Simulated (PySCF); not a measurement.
All values below come from PBE0-D4/def2-TZVP run with PySCF.

```python
import json, numpy as np
from pyscf import gto, dft
from fastk import lowrank_exchange
atoms = """
Cl     1.726501     0.934098    -0.019216
Si    -0.007790    -0.140570     0.006369
Cl    -1.612852     1.116688    -0.073681
H     -0.069855    -0.898583     1.270451
H     -0.036004    -1.011633    -1.183923
"""
def scf(charge, spin, dm0=None):
    mol = gto.M(atom=atoms, basis='def2-tzvp', ecp={}, charge=charge, spin=spin, verbose=4, max_memory=4172)
    mf = dft.KS(mol, xc='pbe0').density_fit(auxbasis="def2-universal-jkfit")
    mf.disp = 'd4'
    mf.grids.level = 3
    mf.conv_tol = 1e-8
    mf.max_cycle = 60
    mf.kernel(dm0)
    if not mf.converged:
        mf = mf.newton().run(mf.mo_coeff, mf.mo_occ).undo_soscf()
    return mf
mf = scf(0, 0)
lowrank_exchange(mf)  # same exchange matrices as the stock routine, built faster for response steps
e, occ = np.ravel(mf.mo_energy), np.ravel(mf.mo_occ)
ev = 27.211386245988
occupied, empty = np.sort(e[occ > 0]) * ev, np.sort(e[occ == 0]) * ev
print("highest occupied levels (eV):", np.round(occupied[-6:], 3))
print("lowest empty levels (eV):", np.round(empty[:6], 3))
res = dict(converged=bool(mf.converged), energy=mf.e_tot, dispersion=float(mf.get_dispersion()) if mf.do_disp() else 0.0, nlc=bool(mf.do_nlc()), nao=mf.mol.nao, cycles=mf.cycles,
           occupied=occupied[-8:].tolist(), empty=empty[:8].tolist(), dipole=mf.dip_moment().tolist(), s2=float(mf.spin_square()[0]),
           mulliken=mf.mulliken_pop(verbose=3)[1].tolist(), meta_lowdin=mf.mulliken_meta(verbose=3)[1].tolist())
mf.grids = dft.gen_grid.Grids(mf.mol).set(level=1).build()  # coarser grid for the response steps
for singlet, n in ((True, 6), (False, 3)):
    td = mf.TDA(); td.singlet = singlet; td.nstates = n; td.conv_tol = 1e-4; td.kernel(); td.analyze(verbose=3)
    res["singlets" if singlet else "triplets"] = dict(e=(td.e * ev).tolist(), converged=np.ravel(td.converged).tolist(), f=td.oscillator_strength().tolist() if singlet else None)
dm = mf.make_rdm1()
res["vertical"] = []
for charge, spin in [(1, 1)]:
    ion = scf(charge, spin, np.array([dm / 2, dm / 2]) if dm.ndim == 2 else dm.sum(0))
    res["vertical"].append(dict(charge=charge, spin=spin, energy=ion.e_tot, converged=bool(ion.converged), s2=float(ion.spin_square()[0]), homo=float(np.ravel(ion.mo_energy)[np.ravel(ion.mo_occ) > 0].max() * ev)))
json.dump(res, open("result.json", "w"))
```

Output (fastk is a local helper that only speeds up exchange builds; the second block of atomic charges is the meta-Löwdin one):

```
nuclear repulsion = 191.959628926968
number of shells = 47
number of NR pGTOs = 205
number of NR cGTOs = 123
basis = def2-tzvp
ecp = {}

******** <class 'pyscf.df.df_jk.DFRKS'> ********
method = DFRKS
initial guess = minao
damping factor = 0
level_shift factor = 0
DIIS = <class 'pyscf.scf.diis.CDIIS'>
diis_start_cycle = 1
diis_space = 8
diis_damp = 0
SCF conv_tol = 1e-08
SCF conv_tol_grad = None
SCF max_cycles = 60
direct_scf = False
XC library pyscf.dft.libxc version 7.1.2
    S. Lehtola, C. Steigemann, M. J. T. Oliveira, and M. A. L. Marques,  SoftwareX 7, 1–5 (2018)
XC functionals = pbe0
    C. Adamo and V. Barone,  J. Chem. Phys. 110, 6158 (1999)
    M. Ernzerhof and G. E. Scuseria,  J. Chem. Phys. 110, 5029 (1999)
radial grids:
    Treutler-Ahlrichs [JCP 102, 346 (1995); DOI:10.1063/1.469408] (M4) radial grids

becke partition: Becke, JCP 88, 2547 (1988); DOI:10.1063/1.454033
grids dens level: 3
symmetrized grids: False
small_rho_cutoff = 0
Initial guess from minao.
tot grids = 76560
******** <class 'pyscf.df.df.DF'> ********
auxbasis = def2-universal-jkfit
Calc dispersion correction with DFTD4.
Parameters: xc=pbe0, atm=True
init E= -1210.93347492418
  HOMO = -0.340596926791861  LUMO = -0.0303219113035897  gap/eV = 8.44301
cycle= 1 E= -1210.78497210711  delta_E= 0.149  |g|= 0.297  |ddm|= 1.75
  HOMO = -0.319766051362625  LUMO = -0.0106541728987291  gap/eV = 8.41136
cycle= 2 E= -1210.77650504999  delta_E= 0.00847  |g|= 0.352  |ddm|= 0.538
  HOMO = -0.331304273890677  LUMO = 0.00419874695856783  gap/eV = 9.12950
cycle= 3 E= -1210.80733561751  delta_E= -0.0308  |g|= 0.0352  |ddm|= 0.289
  HOMO = -0.335074001735917  LUMO = 0.000798016139184342  gap/eV = 9.13954
cycle= 4 E= -1210.80756765432  delta_E= -0.000232  |g|= 0.0116  |ddm|= 0.0265
  HOMO = -0.334152643155678  LUMO = 0.00214316234610228  gap/eV = 9.15107
cycle= 5 E= -1210.80759917545  delta_E= -3.15e-05  |g|= 0.00195  |ddm|= 0.00955
  HOMO = -0.334354261618005  LUMO = 0.00193675858857969  gap/eV = 9.15094
cycle= 6 E= -1210.80759995729  delta_E= -7.82e-07  |g|= 0.000527  |ddm|= 0.00174
  HOMO = -0.334319359337545  LUMO = 0.00197402140977067  gap/eV = 9.15101
cycle= 7 E= -1210.80760002351  delta_E= -6.62e-08  |g|= 7.81e-05  |ddm|= 0.000426
  HOMO = -0.334314187603999  LUMO = 0.0019769589988923  gap/eV = 9.15095
cycle= 8 E= -1210.80760002493  delta_E= -1.42e-09  |g|= 1.72e-05  |ddm|= 6.33e-05
  HOMO = -0.334315866650168  LUMO = 0.001975143485537  gap/eV = 9.15094
Extra cycle  E= -1210.80760002495  delta_E= -2.27e-11  |g|= 1.42e-05  |ddm|= 2.2e-05
converged SCF energy = -1210.80760002495
highest occupied levels (eV): [-11.631 -11.585  -9.833  -9.743  -9.439  -9.097]
lowest empty levels (eV): [0.054 0.123 1.079 1.605 3.771 4.286]
Calc dispersion correction with DFTD4.
Parameters: xc=pbe0, atm=True
Dipole moment(X, Y, Z, Debye): -0.06368, -1.14901,  0.05205
 ** Mulliken atomic charges  **
charge of    0Cl =     -0.21717
charge of    1Si =      0.43737
charge of    2Cl =     -0.21717
charge of    3H =     -0.00151
charge of    4H =     -0.00151
 ** Mulliken atomic charges  **
charge of    0Cl =     -0.27657
charge of    1Si =      0.72873
charge of    2Cl =     -0.27657
charge of    3H =     -0.08780
charge of    4H =     -0.08780
tot grids = 23992

******** <class 'pyscf.tdscf.rks.TDA'> for <class 'pyscf.df.df_jk.DFRKS'> ********
nstates = 6 singlet
deg_eia_thresh = 1.000e-03
wfnsym = None
conv_tol = 0.0001
eigh lindep = 1e-12
eigh level_shift = 0
eigh max_cycle = 100

Excitation energies (eV)
[7.56361494 7.69406138 8.0894085  8.20278111 8.20394227 8.43423534]

** Singlet excitation energies and oscillator strengths **
Excited State   1:      7.56361 eV    163.92 nm  f=0.0080
Excited State   2:      7.69406 eV    161.14 nm  f=0.0000
Excited State   3:      8.08941 eV    153.27 nm  f=0.0217
Excited State   4:      8.20278 eV    151.15 nm  f=0.0000
Excited State   5:      8.20394 eV    151.13 nm  f=0.0249
Excited State   6:      8.43424 eV    147.00 nm  f=0.0226

******** <class 'pyscf.tdscf.rks.TDA'> for <class 'pyscf.df.df_jk.DFRKS'> ********
nstates = 3 triplet
deg_eia_thresh = 1.000e-03
wfnsym = None
conv_tol = 0.0001
eigh lindep = 1e-12
eigh level_shift = 0
eigh max_cycle = 100

Excitation energies (eV)
[7.17011992 7.24504511 7.43999094]

** Triplet excitation energies and oscillator strengths **
Excited State   1:      7.17012 eV    172.92 nm  f=0.0000
Excited State   2:      7.24505 eV    171.13 nm  f=0.0000
Excited State   3:      7.43999 eV    166.65 nm  f=0.0000

nuclear repulsion = 191.959628926968
number of shells = 47
number of NR pGTOs = 205
number of NR cGTOs = 123
basis = def2-tzvp
ecp = {}

******** <class 'pyscf.df.df_jk.DFUKS'> ********
method = DFUKS
initial guess = minao
damping factor = 0
level_shift factor = 0
DIIS = <class 'pyscf.scf.diis.CDIIS'>
diis_start_cycle = 1
diis_space = 8
diis_damp = 0
SCF conv_tol = 1e-08
SCF conv_tol_grad = None
SCF max_cycles = 60
direct_scf = False
number electrons alpha = 25  beta = 24
XC library pyscf.dft.libxc version 7.1.2
    S. Lehtola, C. Steigemann, M. J. T. Oliveira, and M. A. L. Marques,  SoftwareX 7, 1–5 (2018)
XC functionals = pbe0
    C. Adamo and V. Barone,  J. Chem. Phys. 110, 6158 (1999)
    M. Ernzerhof and G. E. Scuseria,  J. Chem. Phys. 110, 5029 (1999)
radial grids:
    Treutler-Ahlrichs [JCP 102, 346 (1995); DOI:10.1063/1.469408] (M4) radial grids

becke partition: Becke, JCP 88, 2547 (1988); DOI:10.1063/1.454033
grids dens level: 3
symmetrized grids: False
small_rho_cutoff = 0
tot grids = 76560
******** <class 'pyscf.df.df.DF'> ********
auxbasis = def2-universal-jkfit
Calc dispersion correction with DFTD4.
Parameters: xc=pbe0, atm=True
init E= -1210.80705758465
  alpha nocc = 25  HOMO = -0.334314506884716  LUMO = 0.0019767341057886
  beta  nocc = 24  HOMO = -0.346894002652284  LUMO = -0.334314506884718

WARN: HOMO -0.334314506884716 >= LUMO -0.334314506884718

cycle= 1 E= -1210.3741266621  delta_E= 0.433  |g|= 0.154  |ddm|= 0.508
  alpha nocc = 25  HOMO = -0.614004147285349  LUMO = -0.250659287043174
  beta  nocc = 24  HOMO = -0.599520317564686  LUMO = -0.532125072853702
  HOMO = -0.599520317565  LUMO = -0.532125072854  gap/eV = 1.83392
cycle= 2 E= -1210.38717986566  delta_E= -0.0131  |g|= 0.111  |ddm|= 0.341
  alpha nocc = 25  HOMO = -0.582158563869501  LUMO = -0.219955349205823
  beta  nocc = 24  HOMO = -0.565845958637367  LUMO = -0.501793583400161
  HOMO = -0.565845958637  LUMO = -0.5017935834  gap/eV = 1.74295
cycle= 3 E= -1210.39246051813  delta_E= -0.00528  |g|= 0.0187  |ddm|= 0.104
  alpha nocc = 25  HOMO = -0.580854064683035  LUMO = -0.218398296268044
  beta  nocc = 24  HOMO = -0.562414947018392  LUMO = -0.496031198891881
  HOMO = -0.562414947018  LUMO = -0.496031198892  gap/eV = 1.80639
cycle= 4 E= -1210.3926523741  delta_E= -0.000192  |g|= 0.00687  |ddm|= 0.0195
  alpha nocc = 25  HOMO = -0.579861042492235  LUMO = -0.217583872388839
  beta  nocc = 24  HOMO = -0.560992146024044  LUMO = -0.494822028914712
  HOMO = -0.560992146024  LUMO = -0.494822028915  gap/eV = 1.80058
cycle= 5 E= -1210.39268480424  delta_E= -3.24e-05  |g|= 0.00233  |ddm|= 0.00734
  alpha nocc = 25  HOMO = -0.579917004821101  LUMO = -0.218067799266555
  beta  nocc = 24  HOMO = -0.560881053866911  LUMO = -0.494681908630824
  HOMO = -0.560881053867  LUMO = -0.494681908631  gap/eV = 1.80137
cycle= 6 E= -1210.39268970459  delta_E= -4.9e-06  |g|= 0.000891  |ddm|= 0.00345
  alpha nocc = 25  HOMO = -0.580114318143448  LUMO = -0.218104515129153
  beta  nocc = 24  HOMO = -0.561026609674355  LUMO = -0.494651619019194
  HOMO = -0.561026609674  LUMO = -0.494651619019  gap/eV = 1.80616
cycle= 7 E= -1210.39269025055  delta_E= -5.46e-07  |g|= 0.000613  |ddm|= 0.00146
  alpha nocc = 25  HOMO = -0.58005120286384  LUMO = -0.218151408707914
  beta  nocc = 24  HOMO = -0.560989345391145  LUMO = -0.494654488046685
  HOMO = -0.560989345391  LUMO = -0.494654488047  gap/eV = 1.80506
cycle= 8 E= -1210.39269049393  delta_E= -2.43e-07  |g|= 0.000224  |ddm|= 0.000677
  alpha nocc = 25  HOMO = -0.580045265447999  LUMO = -0.218155288470161
  beta  nocc = 24  HOMO = -0.560995735099316  LUMO = -0.494649881806922
  HOMO = -0.560995735099  LUMO = -0.494649881807  gap/eV = 1.80536
cycle= 9 E= -1210.39269050536  delta_E= -1.14e-08  |g|= 0.000229  |ddm|= 0.000453
  alpha nocc = 25  HOMO = -0.580041142411061  LUMO = -0.218149092509733
  beta  nocc = 24  HOMO = -0.560994660256981  LUMO = -0.49464260093966
  HOMO = -0.560994660257  LUMO = -0.49464260094  gap/eV = 1.80553
cycle= 10 E= -1210.39269053918  delta_E= -3.38e-08  |g|= 8.08e-05  |ddm|= 0.000286
  alpha nocc = 25  HOMO = -0.580033897840923  LUMO = -0.218157344175072
  beta  nocc = 24  HOMO = -0.561002142464575  LUMO = -0.494648408284345
  HOMO = -0.561002142465  LUMO = -0.494648408284  gap/eV = 1.80558
cycle= 11 E= -1210.39269054581  delta_E= -6.63e-09  |g|= 1.08e-05  |ddm|= 0.000137
  alpha nocc = 25  HOMO = -0.580029763886691  LUMO = -0.21815523058383
  beta  nocc = 24  HOMO = -0.56100035335261  LUMO = -0.494646765337897
  HOMO = -0.561000353353  LUMO = -0.494646765338  gap/eV = 1.80557
Extra cycle  E= -1210.39269054595  delta_E= -1.38e-10  |g|= 6.37e-06  |ddm|= 1.81e-05
converged SCF energy = -1210.39269054595  <S^2> = 0.75738662  2S+1 = 2.007373
```

Cost: roughly 50 core-seconds.
